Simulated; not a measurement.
Reactions of BrClH2OSn (`[OH][SnH]([Cl])[Br]`).

Isolated molecules relaxed with PBE0-D4/def2-TZVP; ΔE leaves out vibrations. CBS: MP2 limit from def2 TZ/QZ plus the TZ coupled-cluster correction, frozen cores. This one scheme is used for every species, atoms too. No spin–orbit coupling; open shells (•) take unrestricted orbitals. Spin–orbit coupling would lower the free atoms: clearly for Br. Elements past krypton have def2 core potentials. For Br, Sn outer-core shells are correlated without core-valence functions, so the limit isn't a true one: a few kJ/mol of doubt a bond, and 10 to 20 or more in all where bonds break to atoms. Scalar relativity is left out up to krypton. One conformer a species, not always the lowest.

```
                                                                    reaction  HF/CBS(def2) (eV)
                              `[OH][SnH]([Cl])[Br]` → Br• + `[OH][SnH][Cl]`•               2.55
                    `[OH][SnH]([Cl])[Br]` + H–F → `[F][SnH]([Cl])[Br]` + H₂O              -0.37
                 `[OH][SnH]([Cl])[Br]` + CH₃OH → `C[O][SnH]([OH])[Br]` + HCl               0.82
                         `[OH][SnH]([Cl])[Br]` + H₂ → `[OH][SnH2][Cl]` + HBr               0.80
`[OH][SnH]([Cl])[Br]` + `O[SiH2]C=S` → `[OH][SnH]([OH])[Cl]` + `S=C[SiH2]Br`               0.97
                                `[OH][SnH]([Cl])[Br]` → HBr + `[OH][Sn][Cl]`               0.77
                                `[OH][SnH]([Cl])[Br]` → `[Cl][Sn][Br]` + H₂O              -0.19
                   `[OH][SnH]([Cl])[Br]` + HCl → `[Cl][SnH]([Cl])[Br]` + H₂O              -0.68
    `[OH][SnH]([Cl])[Br]` + `C=C[SiH3]` → `[OH][SnH2][Cl]` + `[SiH3]/C=C/Br`               1.74
```

Problem. Give the CCSD(T)/CBS values in the same order. (An estimate is asked.)

Solution. Computed: 3.71, -0.25, 0.65, 0.95, 0.83, 0.72, -0.15, -0.63, 1.61 eV.

Largest T1 diagnostic: 0.017, for `[OH][SnH][Cl]`•.

Wall-clock times of runs on species here (2 to 10 atoms): PBE0-D4/def2-TZVP relaxation (19 runs), 0.15 to 50 s each on 2 to 4 threads, plus one NVIDIA H100 GPU for 2 of the runs; PBE0-D4/def2-TZVP vibrational analysis (17 runs), 0.15 s to 3 min each on 2 to 4 threads, plus one NVIDIA H100 GPU for one of the runs. They ran on various AMD EPYC and Arm Neoverse processors (where recorded). Some hosts and some GPUs were shared with other jobs. The program was a development build.
